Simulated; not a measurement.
Species: At4+. Configuration: [Hg] 6p1. Calculated with a radial shooting solver on a logarithmic mesh with Libxc functionals: Dirac Kohn-Sham, exchange-only B88, spin-unpolarised, spherical densities, finite nucleus; open shells are shared between the two j in proportion to 2j + 1; Fermi nuclear charge, rms radius 5.5391 fm.

Normalised radial functions P(r) = r R(r) (large component), r in bohr:

r            5p1/2    6p1/2
0.0005893   0.0092   0.0036
0.0009223   0.0141   0.0055
0.001444    0.0219   0.0086
0.002259    0.0351   0.0137
0.003536    0.0574   0.0225
0.005535    0.0952   0.0373
0.008595    0.1552   0.0608
0.01345     0.2429   0.0951
0.02105     0.3355   0.1313
0.03295     0.3483   0.1360
0.05158     0.1334   0.0514
0.08073    -0.3144  -0.1239
0.1264     -0.4725  -0.1826
0.1978      0.2313   0.0973
0.3096      0.7086   0.2641
0.4845     -0.3987  -0.2006
0.7523     -1.3065  -0.3847
1.177      -0.7377   0.3373
1.843      -0.1258   0.8306
2.885      -0.0049   0.4714
4.515      0.0000   0.0764
7.067      0.0000   0.0022

5p1/2: eigenvalue -179.33 eV, 3 radial nodes at r = 0.0597, 0.177, 0.430 bohr, <r> = 0.834 bohr, 90 % of the charge inside 1.20 bohr. 6p1/2: eigenvalue -44.508 eV, 4 radial nodes at r = 0.0596, 0.176, 0.416, 0.990 bohr, <r> = 2.05 bohr, 90 % of the charge inside 2.92 bohr.

The run behind this took 0.17 s (wall time) on one thread (processor not recorded).
